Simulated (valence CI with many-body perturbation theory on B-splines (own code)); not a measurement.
**Valence orbitals of Ds⁶⁰⁺**

Method: valence CI with perturbative core correlation (CI+MBPT): four valence electrons over a frozen Dirac-Fock core [Kr] 4d10, radial functions for each j: 8 s, 8 p, 9 d, 9 f, 6 g, 3 h, 2 i, with the one-electron correlation potential Σ1 (screened to all orders), the two-electron term Σ2, the three-electron term Σ3, Breit, model QED; selected single and double excitations, second order for the rest, scaled by the run's own slope (own B-spline code, finite nucleus).

No measured spectrum was set against this ion. As an estimate, large intervals hold to a few tenths of a per cent, small ones and those within an open d or f shell to about a per cent. Only levels of the ground parity were solved; by the run's estimate the other parity begins above the list, which can be wrong where configurations are misplaced. The start configuration was taken from a lighter ion of the sequence.

These are the spectroscopic orbitals of the CI (the correlating ones are not listed), shaped by the core and the other valence electrons. h is the expectation value of the core's Dirac-Fock operator, without the valence repulsion; Σ1 is computed up to l = 3 at one energy for each symmetry, that of its lowest orbital but kept below the first core excitation, so for empty shells it is not the orbital's own correlation shift; Breit and QED include the response of the core.

```csv
Orbital,h (hartree),Σ1 (cm⁻¹),Breit (cm⁻¹),QED (cm⁻¹),⟨r⟩ (bohr)
5s1/2,-122.5,-23332,29598,20717,0.4034
6s1/2,-78.717,-8166,14567,10472,0.6289
7s1/2,-54.951,-4118,8302,6132,0.9011
5p1/2,-118.44,-23466,44509,4343,0.4044
6p1/2,-76.559,-8549,22935,2287,0.6319
7p1/2,-53.659,-4339,12918,1346,0.9087
5p3/2,-106.49,-15563,18685,4477,0.4531
6p3/2,-70.317,-6615,10116,2461,0.6898
7p3/2,-49.969,-3549,7125,1481,0.9774
5d3/2,-100.49,-17317,16654,-688,0.4508
6d3/2,-67.042,-7401,9278,-354,0.6945
7d3/2,-47.989,-3995,5631,-206,0.9891
5d5/2,-98.305,-15857,11186,136,0.4622
6d5/2,-65.864,-6850,6164,100,0.7079
7d5/2,-47.277,-3708,3826,68.7,1.005
4f5/2,-151.06,-33885,15532,-3080,0.2288
5f5/2,-91.537,-17871,7100,-1064,0.4456
4f7/2,-149.47,-31982,6500,-1934,0.2328
5f7/2,-90.862,-16995,3290,-617,0.4499
5g7/2,-84.941,,570,-481,0.4170
5g9/2,-84.71,,-914,-293,0.4191
```

Among the shells of the start configuration 4f4, Σ1 is largest in size for 4f5/2, where it is 0.10 % of h.

Lowest root of each symmetry, sizes in configuration state functions:

```
 J  Parity  Roots  Reference  Variational  Second order  Change by selected CI (cm⁻¹)  Change by second order (cm⁻¹)
 0    even      4         14         9509         19587                        -12799                             -2
 1    even      5         30        22623         10546                         -7961                             -4
 2    even     11         52        24475         26534                         -9671                            -26
 3    even      9         54        23098         38758                         -8285                            -75
 4    even     12         59        23626         42990                         -7936                            -57
 5    even      9         48        22963         41333                         -6615                            -60
 6    even      9         39        23551         34080                         -7147                            -79
 7    even      6         25        23254         24152                         -6948                            -53
 8    even      6         18        24009         12595                         -6973                            -14
 9    even      2          7        17816          8217                         -6638                             -7
10    even      2          3        13281          4125                         -7045                             -4
```

Timing: the run behind this took 3.5 min of wall time on one thread of Intel Xeon at 2.3 GHz. The host was shared, so the time is rough.
